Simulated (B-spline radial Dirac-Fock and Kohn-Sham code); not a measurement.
**Electron momentum distribution of Fr⁸⁺: Compton profiles**

System: Fr⁸⁺, 1s2 2s2 2p6 3s2 3p6 3d10 4s2 4p6 4d10 4f14 5s2 5p6 5d10 6s1.

These are calculated numbers from a B-spline atomic structure program; the model is the impulse approximation on Dirac-Fock orbitals of the configuration average with a finite nucleus. pz is in atomic units of momentum; subshell profiles are per electron, for a selection of subshells; open shells are spread over both j values by their weights.

```
  pz   J total   J 3s1/2   J 3p3/2   J 6s1/2
   0     6.886    0.0634    0.0407     0.558
0.14     6.864    0.0633    0.0407     0.540
0.21     6.836    0.0633    0.0407     0.519
 0.3     6.787    0.0632    0.0407     0.481
0.44     6.685    0.0631    0.0407     0.406
0.63     6.518    0.0629    0.0407     0.292
0.91     6.255    0.0623    0.0407     0.153
 1.3     5.887    0.0613    0.0407    0.0689
 1.9     5.175    0.0590    0.0406    0.0585
 2.8     3.898    0.0543    0.0404    0.0248
   4     2.838    0.0464    0.0395   0.00671
 5.8     2.118    0.0332    0.0366   0.00446
 8.3     1.352    0.0177    0.0290  0.000844
  12    0.7312   0.00675    0.0155  0.000591
  17    0.3883   0.00487   0.00461  0.000112
  25    0.1713   0.00338   0.00173  6.29e-05
  36   0.06972  0.000733   0.00141  1.65e-05
  53   0.02423  0.000154  0.000463  2.17e-06
  76  0.008753  0.000130  8.45e-05  1.83e-06
 110  0.002888  5.66e-05  1.01e-05    < 1e-6
```

J(0) = 6.886. The 5d5/2 subshell gives the largest part, 15 %.

Mean momentum ⟨p⟩ by subshell (a.u.): 1s1/2 100, 2s1/2 35.7, 2p1/2 46.6, 2p3/2 38.7, 3s1/2 17.9, 3p1/2 21.3, 3p3/2 18.9, 3d3/2 22.7, 3d5/2 22.0, 4s1/2 9.44, 4p1/2 10.6, 4p3/2 9.64, 4d3/2 10.8, 4d5/2 10.5, 4f5/2 11.3, 4f7/2 11.1, 5s1/2 4.46, 5p1/2 4.79, 5p3/2 4.35, 5d3/2 4.37, 5d5/2 4.23, 6s1/2 2.17.
